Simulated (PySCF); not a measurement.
Below is a simulated gas-phase C 1s photoelectron spectrum of `Clc1nccnn1`.

Every computed line was given a Gaussian of 0.6 eV full width at half maximum and an area set by the number of equivalent atoms; the highest printed point is 100. Theory: delta-SCF UKS SCAN, pcX-2 on the ionised atom, pcseg-1 elsewhere, spin-free X2C in PySCF 2.14.0.

```json
{"binding energy (eV)": "291.4", "intensity": "0"}
{"binding energy (eV)": "291.5", "intensity": "1"}
{"binding energy (eV)": "291.6", "intensity": "4"}
{"binding energy (eV)": "291.7", "intensity": "9"}
{"binding energy (eV)": "291.8", "intensity": "20"}
{"binding energy (eV)": "291.9", "intensity": "37"}
{"binding energy (eV)": "292.0", "intensity": "59"}
{"binding energy (eV)": "292.1", "intensity": "80"}
{"binding energy (eV)": "292.2", "intensity": "95"}
{"binding energy (eV)": "292.3", "intensity": "100"}
{"binding energy (eV)": "292.4", "intensity": "96"}
{"binding energy (eV)": "292.5", "intensity": "90"}
{"binding energy (eV)": "292.6", "intensity": "90"}
{"binding energy (eV)": "292.7", "intensity": "95"}
{"binding energy (eV)": "292.8", "intensity": "100"}
{"binding energy (eV)": "292.9", "intensity": "97"}
{"binding energy (eV)": "293.0", "intensity": "85"}
{"binding energy (eV)": "293.1", "intensity": "64"}
{"binding energy (eV)": "293.2", "intensity": "42"}
{"binding energy (eV)": "293.3", "intensity": "23"}
{"binding energy (eV)": "293.4", "intensity": "11"}
{"binding energy (eV)": "293.5", "intensity": "5"}
{"binding energy (eV)": "293.6", "intensity": "3"}
{"binding energy (eV)": "293.7", "intensity": "5"}
{"binding energy (eV)": "293.8", "intensity": "11"}
{"binding energy (eV)": "293.9", "intensity": "23"}
{"binding energy (eV)": "294.0", "intensity": "41"}
{"binding energy (eV)": "294.1", "intensity": "63"}
{"binding energy (eV)": "294.2", "intensity": "83"}
{"binding energy (eV)": "294.3", "intensity": "94"}
{"binding energy (eV)": "294.4", "intensity": "91"}
{"binding energy (eV)": "294.5", "intensity": "75"}
{"binding energy (eV)": "294.6", "intensity": "54"}
{"binding energy (eV)": "294.7", "intensity": "33"}
{"binding energy (eV)": "294.8", "intensity": "17"}
{"binding energy (eV)": "294.9", "intensity": "8"}
{"binding energy (eV)": "295.0", "intensity": "3"}
{"binding energy (eV)": "295.1", "intensity": "1"}
{"binding energy (eV)": "295.2", "intensity": "0"}
```

Problem. How many maxima does the curve show, and how many computed lines lie under it?

Solution. The curve has 3 maxima (at 292.3, 292.8 and 294.3 eV). Under it lie 3 lines from 3 inequivalent carbon sites.

Problem. Decompose the envelope and assign each component. Numbering: `[Cl:1][c:2]1[n:3][cH:4][cH:5][n:6][n:7]1`.

Solution. 
```json
{"position (eV)": "292.25", "relative area": "1", "line": "C 1s", "atoms": "C5", "environment": "aromatic CH next to a ring nitrogen"}
{"position (eV)": "292.87", "relative area": "1", "line": "C 1s", "atoms": "C4", "environment": "aromatic CH next to a ring nitrogen"}
{"position (eV)": "294.33", "relative area": "1", "line": "C 1s", "atoms": "C2", "environment": "aromatic C–Cl carbon"}
```

Problem. What are the centre and the root-mean-square width of the whole band?

Solution. The area-weighted mean of the lines is 293.15 eV. Their own spread about it is 0.87 eV (rms) and each Gaussian has σ = 0.6/2.355 = 0.25 eV; the variances add, which gives 0.91 eV.

The listed C 1s values span 2.08 eV, from C5 (bonded to N (aromatic in the SMILES), C (aromatic in the SMILES) and H) to C2 (bonded to Cl and 2 N (aromatic in the SMILES)). The widest gap between neighbouring values is 1.46 eV, between 292.87 and 294.33 eV. Summing the Pauling electronegativity differences to the bonded atoms, each weighted by its formal bond order, gives +0.39 for the lowest site and +2.08 for the highest; no listed site has a larger sum than the highest.

Shake-up satellites, vibrational structure and lifetime widths aren't simulated. Isolated species at its GFN2-xTB geometry, gas phase.

Hardware: an Arm Neoverse N1 with one thread, no GPU, shared host. Cost: 96 s of wall time, 0.48 GiB resident at most.
